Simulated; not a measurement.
Start from `C[CH2][Ge][SH]` and change one atom or group to get `C[CH2][GeH]`.

PBE0-D4/def2-TZVP geometries, multiplicity 1. Each molecule was computed in one conformer, which needn't be the lowest.

Scalar relativity is left out up to krypton.

```
                                                                                  property  `C[CH2][Ge][SH]`
                                                        HOMO energy (PBE0/def2-TZVPP) / eV             -6.55
                                                     HOMO energy (ωB97M-V/def2-TZVPP) / eV             -8.65
                                                        LUMO energy (PBE0/def2-TZVPP) / eV             -2.10
                                                      HOMO–LUMO gap (PBE0/def2-TZVPP) / eV              4.45
                                                       LUMO energy (B3LYP/def2-TZVPP) / eV             -2.31
ideal-gas entropy at 298 K and 1 bar (rigid rotor, harmonic PBE0-D4/def2-TZVP) / J/(mol·K)               340
```

Task: Give the same properties after the change, and the shifts. (Estimate.)

Result: The calculation gave: 
```
                                                                                  property  `C[CH2][GeH]`  shift
                                                        HOMO energy (PBE0/def2-TZVPP) / eV          -6.27   0.28
                                                     HOMO energy (ωB97M-V/def2-TZVPP) / eV          -8.39   0.26
                                                        LUMO energy (PBE0/def2-TZVPP) / eV          -2.52  -0.42
                                                      HOMO–LUMO gap (PBE0/def2-TZVPP) / eV           3.75  -0.70
                                                       LUMO energy (B3LYP/def2-TZVPP) / eV          -2.78  -0.47
ideal-gas entropy at 298 K and 1 bar (rigid rotor, harmonic PBE0-D4/def2-TZVP) / J/(mol·K)            306    -34
```

With PBE0 the HOMO rises by 0.28 eV and the LUMO falls by 0.42 eV, so the gap narrows by about 0.70 eV. PBE moves the HOMO by 0.27 eV and ωB97M-V by 0.26 eV. The zero-point energy changes by -10.6 kJ/mol with -3 modes.

B3LYP here is the variant with VWN-RPA as its local correlation; programs differ in this.

Wall times of runs on species here (9 to 10 atoms): PBE0-D4/def2-TZVPP single point (2 runs), 0.75 to 1.6 s each; B97M-V/def2-TZVPP single point (2 runs), 1.9 to 3.7 s each; wB97M-V/def2-TZVPP single point (2 runs), 2.7 to 5.5 s each; PBE0-D4/def2-TZVP relaxation (2 runs), 7 to 10 s each; PBE0-D4/def2-TZVP vibrational analysis (2 runs), 28 to 73 s each. They ran on 4 threads of AMD EPYC 9R45 or Intel Xeon 6975P-C. The hosts were shared with other jobs. The program was a development build.
